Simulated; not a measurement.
I3Ti, doublet, geometry from GFN2-xTB (such geometries of metal compounds can be far from the true shape) (the multiplicity is a formal guess) (core potentials on I).

The input:
Input:
```yaml
crystal:
  periodic: [false, false, false]
  atoms:
    - {symbol: Ti, position_ang: [-0.26398825, 0.29094200, 0.54074495]}
    - {symbol: I, position_ang: [-1.96538900, -1.56820713, -0.23004499]}
    - {symbol: I, position_ang: [0.02545701, 2.17943500, -1.27450510]}
    - {symbol: I, position_ang: [2.04951202, -0.73199625, 1.28008992]}
basis:
  gaussian:
    orbitals: def2-TZVP
hamiltonian:
  xc: {name: SVWN5}
magnetization: {spin_polarized: true, initial_magnetization: 1}
```

Task: Predict the number of basis functions from SVWN5/def2-TZVP run with an electronic-structure code.

Result: 195

Task: What <S^2> does SVWN5/def2-TZVP give?

Result: 0.769

Task: Roughly what does it cost on one core?

Result: about 30 core-seconds (a rough figure).
